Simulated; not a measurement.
The numbers below are computed, except where a source is named.
All-electron atom: No+ in [Rn] 5f13 6d1 7s1 (not the ground configuration). Level of theory: scalar-relativistic Kohn-Sham, SCAN, spin-unpolarised, spherical densities, finite nucleus; meta-GGA in the generalised Kohn-Sham scheme; Fermi nuclear charge, rms radius 5.9 fm (estimated from 0.836 A^(1/3) + 0.57 fm) (a radial shooting solver on a logarithmic mesh with Libxc functionals).

Normalised radial functions P(r) = r R(r), r in bohr:

```
   r/bohr * 6p, o 6d (the largest magnitude, 0.953, reaches the edge; | marks zero, & curves that meet)
0.0006781                             &
 0.001087                             &
 0.001743                             &
 0.002816                             &
 0.004515                             o*
 0.007239                             o *
   0.0117                             o  *
  0.01876                             |o   *
  0.03007                             |o   *
  0.04859                             |* o
   0.0779                       *     |   o
   0.1249                         *   |o
   0.2018                        o    |       *
   0.3236                           o |*
   0.5188               *             |      o
   0.8384                             |o       *
    1.344               o             |                          *
    2.155           o                 |              *
    3.482                o            |  *
    5.583                        o    *
    8.951                            o*
```

6p: eigenvalue -36.351 eV, 4 radial nodes at r = 0.0517, 0.146, 0.332, 0.734 bohr, <r> = 1.54 bohr, 90 % of the charge inside 2.23 bohr. 6d: eigenvalue -7.544 eV, 3 radial nodes at r = 0.135, 0.351, 0.870 bohr, <r> = 2.68 bohr, 90 % of the charge inside 4.23 bohr.

Time and hardware: the calculation behind this took 0.37 s of wall time on one thread (processor not recorded).
